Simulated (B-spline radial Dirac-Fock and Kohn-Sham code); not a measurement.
# Core and valence levels of Ra

System: the free radium atom, configuration [Rn] 6d2 (an excited configuration); nuclear rms radius 5.7211 fm (A = 226).

Method: multi-electron Dirac-Fock with separately optimised hole states, Breit and Lamb-shift corrections added in first order. Computed with an atomic code on a B-spline grid. Electron correlation is not included. Energies are counted from the vacuum level.

All terms are in eV, carry their sign (relaxation lowers the binding energy) and add up to the binding energy; ⟨r⟩ is the mean radius of the orbital in the initial state.

| subshell | −ε (Koopmans) | relaxation | Gaunt | retardation | self-energy | vacuum polarisation | binding energy | ⟨r⟩ (bohr) |
| --- | --- | --- | --- | --- | --- | --- | --- | --- |
| 1s | 104647.3 | -102.56 | -454.71 | 43.52 | -285.69 | 66.97 | 103914.8 | 0.015 |
| 2s | 19391.4 | -62.14 | -53.81 | 4.08 | -45.31 | 10.16 | 19244.4 | 0.060 |
| 2p1/2 | 18641.7 | -67.67 | -91.36 | 9.04 | -3.00 | 0.99 | 18489.7 | 0.049 |
| 2p3/2 | 15562.4 | -62.38 | -59.16 | 13.73 | -4.02 | -0.32 | 15450.3 | 0.059 |
| 3s | 4888.7 | -35.67 | -10.29 | 0.74 | -10.61 | 2.35 | 4835.2 | 0.157 |
| 3p1/2 | 4549.9 | -37.15 | -17.72 | 1.45 | -0.95 | 0.25 | 4495.8 | 0.148 |
| 3p3/2 | 3841.1 | -34.24 | -11.00 | 2.71 | -1.04 | -0.10 | 3797.5 | 0.165 |
| 3d3/2 | 3300.4 | -37.78 | -7.82 | 0.74 | 0.71 | -0.11 | 3256.2 | 0.143 |
| 3d5/2 | 3154.7 | -36.80 | -5.40 | 0.81 | 0.34 | -0.10 | 3113.5 | 0.148 |
| 4s | 1242.3 | -16.98 | -2.19 | 0.15 | -2.75 | 0.62 | 1221.2 | 0.343 |
| 4p1/2 | 1090.9 | -17.07 | -3.93 | 0.31 | -0.18 | 0.06 | 1070.1 | 0.343 |
| 4p3/2 | 908.1 | -15.52 | -2.15 | 0.62 | -0.21 | -0.03 | 890.8 | 0.377 |
| 4d3/2 | 663.7 | -15.67 | -1.12 | 0.08 | 0.22 | -0.03 | 647.2 | 0.377 |
| 4d5/2 | 629.5 | -15.20 | -0.56 | 0.10 | 0.13 | -0.03 | 613.9 | 0.387 |
| 4f5/2 | 308.3 | -15.74 | 0.25 | -0.10 | 0.18 | -0.03 | 292.8 | 0.384 |
| 4f7/2 | 299.9 | -15.49 | 0.50 | -0.10 | 0.15 | -0.02 | 284.9 | 0.390 |
| 5s | 271.4 | -7.39 | -0.37 | 0.01 | -0.62 | 0.14 | 263.2 | 0.737 |
| 5p1/2 | 212.7 | -7.12 | -0.69 | 0.04 | -0.01 | 0.01 | 204.9 | 0.773 |
| 5p3/2 | 172.7 | -6.47 | -0.31 | 0.11 | -0.02 | -0.01 | 166.0 | 0.850 |
| 5d3/2 | 84.10 | -5.79 | -0.04 | -0.01 | 0.06 | -0.01 | 78.31 | 0.978 |
| 5d5/2 | 78.24 | -5.61 | 0.05 | 0.00 | 0.04 | -0.01 | 72.72 | 1.009 |
| 6s | 43.25 | -2.89 | -0.05 | 0.00 | -0.11 | 0.03 | 40.23 | 1.715 |
| 6p1/2 | 25.82 | -2.53 | -0.09 | 0.00 | 0.00 | 0.00 | 23.21 | 1.933 |
| 6p3/2 | 19.53 | -2.14 | -0.03 | 0.01 | 0.00 | 0.00 | 17.38 | 2.180 |
| 6d | 2.65 | -0.38 | 0.00 | 0.00 | 0.00 | 0.00 | 2.28 | 4.998 |

For the deepest level, K (1s), the Breit terms make up -0.396 % of the binding energy, QED -0.210 % and orbital relaxation -0.099 %.

Spin-orbit splittings: 2p 3039.4 eV, 3p 698.4 eV, 3d 142.7 eV, 4p 179.3 eV, 4d 33.28 eV, 4f 7.95 eV, 5p 38.95 eV, 5d 5.59 eV.
